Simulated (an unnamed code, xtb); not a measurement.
# Ranking isomers of CH2AlCl2F

3 gas-phase structures of CH2AlCl2F, found in a search over its isomers (lower ones may exist). Each was relaxed with GFN2-xTB:

A. `F[CH2][Al]([Cl])[Cl]`, a singlet
B. a singlet given by its coordinates
C. `[F][Al]([Cl])[CH2]Cl`, a singlet

B (Å):

```xyz
7

C    -1.0388    2.3312   -0.5762
Al    0.9042    1.8809   -0.5557
Cl    2.1635    2.3093   -2.0744
Cl   -0.8938    0.5766   -1.1364
F     1.4295    1.3669    0.9223
H    -1.6682    2.3084    0.3106
H    -1.5706    2.8547   -1.3670
```

Close contacts (Å): C1–Al2 1.99, C1–Cl4 1.85, Al2–Cl3 2.02, Al2–Cl4 2.30, Al2–F5 1.65, C1–H6 1.09, C1–H7 1.09.

Q: Estimate their order in r2SCAN-D4/def2-SVP energy at these geometries, lowest first.

A: Calculated order at r2SCAN-D4/def2-SVP: B (0.0), C (2.6), A (14.5) kcal/mol.

Energies above the lowest of each column, in kcal/mol; the last columns are at B3LYP/6-31G* geometries:

```json
{"structure": "B", "GFN2-xTB": "0.0", "HF/STO-3G": "23.8", "r2SCAN-D4/def2-SVP": "0.0", "B3LYP/6-31G*": "0.0", "CCSD(T)/def2-SVP + ΔMP2/def2-TZVPP": "0.0"}
{"structure": "C", "GFN2-xTB": "4.4", "HF/STO-3G": "20.9", "r2SCAN-D4/def2-SVP": "2.6", "B3LYP/6-31G*": "1.7", "CCSD(T)/def2-SVP + ΔMP2/def2-TZVPP": "2.6"}
{"structure": "A", "GFN2-xTB": "16.0", "HF/STO-3G": "0.0", "r2SCAN-D4/def2-SVP": "14.5", "B3LYP/6-31G*": "16.2", "CCSD(T)/def2-SVP + ΔMP2/def2-TZVPP": "17.7"}
```

CCSD(T)/def2-SVP + ΔMP2/def2-TZVPP puts B lowest; HF/STO-3G picks A. Flexible structures stand in one conformer each, not always the lowest. C keeps a small imaginary mode. ΔMP2 is the change of the MP2 energy from the smaller to the larger basis.

Programs: unnamed code, xtb 6.7.1 (Pople sets with spherical d functions).

Wall-clock times with 7 atoms in the input: unnamed code (18 runs), 0.93 s to 5.1 min each. They ran on one thread of AMD EPYC (Zen 3). The hosts were shared, so the times are rough. The unnamed code was a development build.
